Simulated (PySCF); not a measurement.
What binds AtI: the parts of the energy along the bond

State: ¹Σ⁺, singlet, closed shell. RHF-based CCSD(T) in PySCF 2.14 with At cc-pVTZ-PP with ECP60, I cc-pVTZ-PP with ECP28 and At cc-pVQZ-PP with ECP60, I cc-pVQZ-PP with ECP28 (frozen core orbitals: 18; scalar-relativistic core potentials). Correlation energies are extrapolated as n⁻³ (n = 3, 4), Hartree–Fock as (n+1)·exp(−9√n). All energies in eV from At + I.

```json
{"R (Å)": "2.4338", "HF/CBS": "0.371", "CCSD corr.": "-1.182", "(T)": "-0.1428", "total": "-0.953"}
{"R (Å)": "2.5444", "HF/CBS": "-0.213", "CCSD corr.": "-1.184", "(T)": "-0.1489", "total": "-1.546"}
{"R (Å)": "2.6551", "HF/CBS": "-0.488", "CCSD corr.": "-1.188", "(T)": "-0.1561", "total": "-1.833"}
{"R (Å)": "2.7657", "HF/CBS": "-0.552", "CCSD corr.": "-1.198", "(T)": "-0.1647", "total": "-1.914"}
{"R (Å)": "2.8763", "HF/CBS": "-0.474", "CCSD corr.": "-1.213", "(T)": "-0.1752", "total": "-1.862"}
{"R (Å)": "3.0146", "HF/CBS": "-0.251", "CCSD corr.": "-1.241", "(T)": "-0.1916", "total": "-1.684"}
{"R (Å)": "3.1529", "HF/CBS": "0.051", "CCSD corr.": "-1.281", "(T)": "-0.2126", "total": "-1.442"}
```

A fit to the total gives Re = 2.7696 Å, De = 1.914 eV, ωe = 191.1 cm⁻¹, Be = 0.02778 cm⁻¹ (masses 209.9871 and 126.9045 u).

Task: At R = 2.7657 Å the CCSD correlation energy is -0.282488 hartree in the smaller basis and -0.318794 in the larger. Extrapolate it.

Result: (4³·E4 − 3³·E3)/(4³ − 3³) = -0.34529 hartree; the larger basis holds 92.3 % of it.

The T1 diagnostic is 0.009. The open-shell atoms are computed with UHF. Spin–orbit coupling, excitations beyond (T) and corrections to the Born–Oppenheimer picture are left out, and spin–orbit coupling matters for open p, d or f shells this heavy.
